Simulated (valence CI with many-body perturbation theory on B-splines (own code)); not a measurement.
## E1 line list for Lr97+

Computed by relativistic CI+MBPT: four valence electrons over a frozen Dirac-Fock core [He], a basis of 11 s, 11 p, 10 d, 8 f, 5 g, 2 h functions for each j, with the one-electron correlation potential Σ1, the two-electron term Σ2, the three-electron term Σ3, Breit, model QED; selected CI, second order for the rest, scaled by the run's own slope (own B-spline code, finite nucleus).

No measured spectrum was set against this ion. As an estimate, large intervals hold to a few tenths of a per cent, small ones and those within an open d or f shell to about a per cent. Among the levels kept, up to 1200 cm⁻¹ of a level comes from second order outside the variational space, and about a tenth of that is noise between levels of different J, which matters for small intervals.

Lines 101 to 150 of 600 in falling wavelength, among levels below 35940 eV, chosen from the strongest by gf and those to the six lowest levels. Wavelengths and rates use the calculated energies. Electric multipoles are in the length gauge with retardation, E1 and E2 with the static RPA response of the core. Weak lines are less certain than strong ones. Lines between different terms over intervals too small for the method are left out, as are lines whose strength nearly cancels. The highest levels of a list are the least certain.

Levels are named by their leading jj configuration (3d3/2^4 stands for four electrons in 3d with j = 3/2), which in mixed levels can hold well under half, so a name can repeat and another be missing. Letters in brackets count levels of one name in rising energy.

```
λ vac (Å)                           Upper                           Lower   A (s⁻¹)  log gf  Branch %
    5.591  (2s 2p1/2 2p3/2 3d5/2) J=1 [b]          (2p1/2^2 2p3/2 3s) J=1  1.84e+13   -0.59       0.4
    5.591  (2s 2p1/2 2p3/2 3p3/2) J=2 [a]     (2s 2p1/2 2p3/2 3s) J=2 [b]  9.67e+12   -0.64       1.1
    5.588       (2p1/2^2 2p3/2 3d3/2) J=2       (2p1/2^2 2p3/2 3p1/2) J=2  1.75e+13   -0.39       1.4
    5.579          (2s 2p1/2^2 3d3/2) J=1          (2s 2p1/2^2 3p1/2) J=1  1.21e+13   -0.77       1.2
    5.571          (2s 2p1/2^2 3p3/2) J=1             (2s 2p1/2^2 3s) J=0  3.29e+13   -0.34       2.3
    5.571          (2s^2 2p3/2 3d3/2) J=3          (2s^2 2p3/2 3p1/2) J=2  3.46e+13    0.05       0.5
    5.571          (2s 2p1/2^2 3d3/2) J=2          (2s 2p1/2^2 3p1/2) J=1  3.53e+13   -0.09       3.1
    5.569  (2s 2p1/2 2p3/2 3d3/2) J=2 [a]  (2s 2p1/2 2p3/2 3p1/2) J=2 [a]  1.64e+13   -0.42       0.7
    5.563       (2p1/2^2 2p3/2 3d3/2) J=3       (2p1/2^2 2p3/2 3p1/2) J=2  3.58e+13    0.07       4.3
    5.553  (2s 2p1/2 2p3/2 3d5/2) J=1 [b]          (2p1/2^2 2p3/2 3s) J=2  3.86e+12   -1.27       0.1
    5.553  (2s 2p1/2 2p3/2 3p3/2) J=1 [a]     (2s 2p1/2 2p3/2 3s) J=1 [a]  3.87e+13   -0.27       4.1
    5.553          (2s^2 2p3/2 3d3/2) J=1          (2s^2 2p3/2 3p1/2) J=1  2.88e+13   -0.40       0.3
    5.550          (2s^2 2p3/2 3d3/2) J=1          (2s^2 2p3/2 3p1/2) J=2  5.99e+12   -1.08       0.1
    5.548  (2s 2p1/2 2p3/2 3d3/2) J=2 [c]  (2s 2p1/2 2p3/2 3p1/2) J=2 [c]  9.55e+12   -0.66       0.6
    5.547          (2s^2 2p1/2 3d3/2) J=2          (2s^2 2p1/2 3p1/2) J=1  3.56e+13   -0.09       3.3
    5.547  (2s 2p1/2 2p3/2 3d3/2) J=1 [a]  (2s 2p1/2 2p3/2 3p1/2) J=2 [a]  5.53e+12   -1.12       0.3
    5.547  (2s 2p1/2 2p3/2 3d3/2) J=2 [c]  (2s 2p1/2 2p3/2 3p1/2) J=1 [b]  2.50e+13   -0.24       1.6
    5.545       (2p1/2^2 2p3/2 3d3/2) J=1       (2p1/2^2 2p3/2 3p1/2) J=1  2.98e+13   -0.39       1.3
    5.545  (2s 2p1/2 2p3/2 3d3/2) J=2 [a]  (2s 2p1/2 2p3/2 3p1/2) J=1 [a]  1.77e+13   -0.39       0.7
    5.544  (2s 2p1/2 2p3/2 3d3/2) J=3 [a]  (2s 2p1/2 2p3/2 3p1/2) J=2 [a]  3.11e+13    0.00       1.5
    5.543  (2s 2p1/2 2p3/2 3d3/2) J=3 [c]  (2s 2p1/2 2p3/2 3p1/2) J=2 [c]  3.50e+13    0.05       3.4
    5.542       (2p1/2^2 2p3/2 3d3/2) J=1       (2p1/2^2 2p3/2 3p1/2) J=2  6.21e+12   -1.07       0.3
    5.531      (2s 2p1/2 2p3/2 3d3/2) J=4      (2s 2p1/2 2p3/2 3p1/2) J=3  3.58e+13    0.17       9.4
    5.526  (2s 2p1/2 2p3/2 3p3/2) J=3 [c]     (2s 2p1/2 2p3/2 3s) J=2 [c]  4.46e+13    0.15       3.8
    5.526       (2p1/2^2 2p3/2 3p3/2) J=3          (2p1/2^2 2p3/2 3s) J=2  4.52e+13    0.16       2.1
    5.525  (2s 2p1/2 2p3/2 3p3/2) J=2 [b]     (2s 2p1/2 2p3/2 3s) J=2 [b]  2.78e+13   -0.20       3.1
    5.524  (2s 2p1/2 2p3/2 3p3/2) J=2 [c]     (2s 2p1/2 2p3/2 3s) J=1 [c]  4.22e+13   -0.02       3.1
    5.523  (2s 2p1/2 2p3/2 3d3/2) J=1 [a]  (2s 2p1/2 2p3/2 3p1/2) J=1 [a]  3.03e+13   -0.38       1.5
    5.520          (2s^2 2p3/2 3d3/2) J=0          (2s^2 2p3/2 3p1/2) J=1  3.54e+13   -0.79       0.5
    5.518  (2s 2p1/2 2p3/2 3p3/2) J=2 [c]     (2s 2p1/2 2p3/2 3s) J=2 [c]  6.16e+12   -0.85       0.5
    5.514  (2s 2p1/2 2p3/2 3d5/2) J=1 [c]          (2p1/2^2 2p3/2 3s) J=1  2.02e+13   -0.56       0.5
    5.514          (2s^2 2p3/2 3p3/2) J=1             (2s^2 2p3/2 3s) J=1  4.26e+13   -0.23      44.2
    5.513  (2s 2p1/2 2p3/2 3d3/2) J=1 [c]      (2s 2p1/2 2p3/2 3p1/2) J=0  2.42e+13   -0.48       0.8
    5.512       (2p1/2^2 2p3/2 3d3/2) J=0       (2p1/2^2 2p3/2 3p1/2) J=1  3.67e+13   -0.78       6.9
    5.511  (2s 2p1/2 2p3/2 3d3/2) J=1 [c]  (2s 2p1/2 2p3/2 3p1/2) J=1 [b]  7.14e+12   -1.01       0.2
    5.505  (2s 2p1/2 2p3/2 3d3/2) J=3 [b]      (2s 2p1/2 2p3/2 3p1/2) J=3  1.67e+13   -0.27       0.2
    5.503  (2s 2p1/2 2p3/2 3d3/2) J=0 [a]  (2s 2p1/2 2p3/2 3p1/2) J=1 [a]  3.71e+13   -0.77       6.3
    5.498  (2s 2p1/2 2p3/2 3p3/2) J=2 [a]     (2s 2p1/2 2p3/2 3s) J=1 [a]  2.01e+13   -0.34       2.3
    5.484  (2s 2p1/2 2p3/2 3p3/2) J=3 [b]     (2s 2p1/2 2p3/2 3s) J=2 [b]  1.99e+13   -0.20       2.4
    5.483      (2s 2p1/2 2p3/2 3p3/2) J=4         (2s 2p1/2 2p3/2 3s) J=3  4.91e+13    0.30      33.3
    5.482          (2s^2 2p3/2 3p3/2) J=3             (2s^2 2p3/2 3s) J=2  5.23e+13    0.22      53.8
    5.478  (2s 2p1/2 2p3/2 3d3/2) J=2 [b]      (2s 2p1/2 2p3/2 3p1/2) J=3  8.54e+12   -0.72       0.1
    5.478  (2s 2p1/2 2p3/2 3d5/2) J=1 [c]          (2p1/2^2 2p3/2 3s) J=2  4.24e+12   -1.24       0.1
    5.477          (2s^2 2p1/2 3d3/2) J=1          (2s^2 2p1/2 3p1/2) J=1  1.28e+13   -0.76       0.1
    5.477          (2s^2 2p3/2 3p3/2) J=1             (2s^2 2p3/2 3s) J=2  8.89e+12   -0.92       9.2
    5.476  (2s 2p1/2 2p3/2 3p3/2) J=3 [a]     (2s 2p1/2 2p3/2 3s) J=2 [a]  5.17e+13    0.21      37.1
    5.469  (2s 2p1/2 2p3/2 3d3/2) J=1 [d]  (2s 2p1/2 2p3/2 3p1/2) J=2 [c]  5.88e+12   -1.10       0.1
    5.469  (2s 2p1/2 2p3/2 3d3/2) J=1 [d]  (2s 2p1/2 2p3/2 3p1/2) J=1 [b]  1.17e+13   -0.80       0.1
    5.468  (2s 2p1/2 2p3/2 3d3/2) J=2 [d]  (2s 2p1/2 2p3/2 3p1/2) J=2 [c]  7.90e+12   -0.75       0.1
    5.467  (2s 2p1/2 2p3/2 3d3/2) J=2 [d]  (2s 2p1/2 2p3/2 3p1/2) J=1 [b]  4.48e+12   -1.00       0.0
```

Time and hardware: the run behind this needed 81 s (wall time) on one thread of Intel Xeon Platinum 8488C (Sapphire Rapids). The host was shared, so the time is rough.
